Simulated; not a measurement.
A structure relaxed at B3LYP-D4/def2-SVP, charge 0, singlet:

Cartesian coordinates in Å:
```
C -1.215 -1.338 2.078
C -1.857 2.036 0.070
C 1.684 -1.353 -0.429
C 1.293 0.678 -1.652
In -0.819 0.188 0.574
N 0.846 -0.190 -0.590
H -0.353 -2.013 2.175
H -2.097 -1.929 1.786
H -1.419 -0.872 3.054
H -2.924 1.836 -0.108
H -1.421 2.489 -0.831
H -1.773 2.750 0.904
H 1.719 -1.979 -1.348
H 1.325 -1.996 0.390
H 2.739 -1.084 -0.198
H 0.636 1.556 -1.756
H 2.325 1.058 -1.481
H 1.312 0.163 -2.638
```

Question: Give its formula, name or SMILES.

Answer: InMe2(NMe2) (C4H12InN).

Question: Summarise the bond lengths by kind (pairs closer than 1.2 times the sum of covalent radii, bridged metal pairs left out).

Answer: 2 × C–In 2.18 Å; 2 × C–N 1.44 Å; 1 × In–N 2.07 Å; 12 × C–H 1.10 to 1.11 Å.

In the def2 sets In takes a core potential; there is no spin–orbit coupling. Another isomer (singlet) lies 0.35 eV lower at PBE0-D4/def2-TZVP; other spin states weren't run for this one.

Timing: the B3LYP-D4/def2-SVP relaxation behind this (18 atoms in its input) took 52 s of wall time on 4 threads of Arm Neoverse V2. Command: `dft run in.yaml --threads 4 --pin off --events-out ev --progress --plain --max-ram 4787MiB`. The host was shared with other jobs. The program was a development build.
